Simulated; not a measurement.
Isolated molecules relaxed with PBE0-D4/def2-TZVP; ΔE leaves out vibrations. CCSD(T)/CBS adds triple-zeta CCSD(T) − MP2 to the extrapolated MP2 energy (def2 sets, frozen cores). This one scheme is used for every species. DFT in def2-TZVPP. B3LYP here is the variant with VWN-RPA as its local correlation; programs differ in this. Elements past krypton have def2 core potentials. For Sb outer-core shells are correlated without core-valence functions, which leaves a few kJ/mol of doubt a bond. One conformer a species, not always the lowest.

Reaction (formal exchange of groups at the Si–C bond): `C=C([SiH3])S` + `[CH3][SbH2]` → `[SiH3][CH2][SbH2]` + `C=CS`

**Question.** Is it downhill or uphill in electronic energy at CCSD(T)/CBS, and by how much? (Best estimate.)

**Answer.** The program gave: Downhill: ΔE = -0.9 kcal/mol.

**Question.** What do these levels give: BLYP-D4, r2SCAN, B3LYP, SCS-MP2/def2-TZVPP, HF/def2-QZVPP, MP2/CBS(def2)? (An estimate is asked.)

**Answer.** The program gave: BLYP-D4 0.1, r2SCAN -0.5, B3LYP -0.3, SCS-MP2/def2-TZVPP -0.5, HF/def2-QZVPP -0.7, MP2/CBS(def2) -0.7 kcal/mol.

Largest T1 diagnostic among the species: 0.013.

Leaving LDA and LC-ωPBE aside and taking each functional with its dispersion term where it has one, the values, not all of them listed here, spread over 0.9 kcal/mol, from PBE-QIDH to BLYP-D4.

Wall-clock times of runs on species here (7 to 10 atoms): BLYP-D4/def2-TZVPP single point (4 runs), 0.55 to 3.1 s each on 2 to 4 threads; CCSD(T)/def2-QZVPP single point, 5.6 min on 4 threads. They ran on various Arm Neoverse and Intel Xeon processors (where recorded). Some hosts were shared, so the times are rough. The program was a development build.
